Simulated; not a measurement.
Reactions of `BC(=N)CS`.

Computed with an electronic-structure code on PBE0-D4/def2-TZVP structures; ΔE is electronic, products minus reactants. CCSD(T)/CBS adds triple-zeta CCSD(T) − MP2 to the extrapolated MP2 energy (def2 sets, frozen cores). This one scheme is used for every species. Functionals use def2-TZVPP. B3LYP here is the variant with VWN-RPA as its local correlation; programs differ in this. Each species was taken in one conformer, which may not be the lowest. Close contacts that the SMILES don't draw, and that count in the energies: S···B 2.14 Å in `BC(=N)CS`.

```csv
reaction,PBE-D4 (eV),B3LYP-D4 (eV),B2PLYP (eV),r2SCAN-D4 (eV)
`BC(=N)CS` + `CBF` → `BB(C)F` + `N=CCS`,0.60,0.37,0.36,0.52
`BC(=N)CS` + `C[SiH2]CF` → `B[SiH](C)CF` + `N=CCS`,0.59,0.38,0.37,0.52
`BC(=N)CS` + CH₄ → `BC(C)=N` + CH₃SH,0.40,0.19,0.15,0.32
`BC(=N)CS` + `O[SiH2]O` → `B[SiH2]O` + `N=C(O)CS`,1.57,1.52,1.56,1.59
`BC(=N)CS` + `CNC` → `BN(C)C` + `N=CCS`,-1.34,-1.60,-1.63,-1.44
`BC(=N)CS` + `[CH3][AlH][CH3]` → `B[CH2][AlH][CH3]` + `N=CCS`,-0.14,-0.34,-0.37,-0.23
`BC(=N)CS` + `O[SiH]([SiH3])Cl` → `BO[SiH]([SiH3])Cl` + `N=CCS`,-0.96,-1.31,-1.34,-1.11
`BC(=N)CS` + `N=CO` → `BOC=N` + `N=CCS`,-0.71,-1.07,-1.11,-0.86
```

Problem. Give the CCSD(T)/CBS values in the same order. (Best estimate.)

Solution. Computed: 0.41, 0.38, 0.22, 1.62, -1.57, -0.34, -1.26, -1.04 eV.

Largest T1 diagnostic: 0.015, for `BOC=N`.

Wall-clock times of runs on species here (5 to 13 atoms): PBE0-D4/def2-TZVPP single point (20 runs), 0.25 to 6 s each; PBE0-D4/def2-TZVP vibrational analysis (17 runs), 1.7 s to 5 min each. They ran on 2 to 4 threads of various AMD EPYC, Arm Neoverse and Intel Xeon processors (where recorded). Some hosts were shared with other jobs. The program was a development build.
